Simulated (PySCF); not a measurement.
In(H)(Cl)2(NH3) (Cl2H4InN), SMILES N.[Cl][InH][Cl] (of its parts, which are bonded in the computed structure), neutral, multiplicity 1.

Coordinates come from a B3LYP-D3(BJ)/def2-SVP optimisation. The structure was generated by enumeration; whether it is a known compound was not checked. The def2 effective core potentials stand for the cores of In; spin–orbit coupling is left out.

Level of theory: PySCF with B3LYP-D3(BJ)/def2-SVP.

Frequencies are harmonic and unscaled.

Computed harmonic wavenumbers and intensities:
| mode | ν (cm⁻¹) | IR (km/mol) | moving atoms (share of kinetic energy) |
|---|---|---|---|
| 1 | 86 | 2.4 | N 46 %, Cl 25 %, H 23 % |
| 2 | 98 | 10.5 | Cl 72 %, In 13 %, N 11 % |
| 3 | 107 | 9.5 | Cl 40 %, In 26 %, N 21 %, H 13 % |
| 4 | 152 | 0.0 | H 99 % |
| 5 | 308 | 26.1 | N 49 %, Cl 20 %, In 16 %, H 14 % |
| 6 | 344 | 79.7 | Cl 69 %, In 27 % |
| 7 | 345 | 11.2 | Cl 63 %, N 18 %, In 14 % |
| 8 | 425 | 41.4 | H 94 % |
| 9 | 471 | 55.4 | H 95 % |
| 10 | 578 | 81.3 | H 86 %, N 13 % |
| 11 | 592 | 86.4 | H 84 %, N 14 % |
| 12 | 1152 | 185.8 | H 83 %, N 17 % |
| 13 | 1607 | 22.5 | H 95 % |
| 14 | 1630 | 16.7 | H 95 % |
| 15 | 1825 | 142.1 | H 99 % |
| 16 | 3444 | 14.6 | H 98 % |
| 17 | 3565 | 51.7 | H 92 %, N 8 % |
| 18 | 3586 | 42.9 | H 92 %, N 8 % |
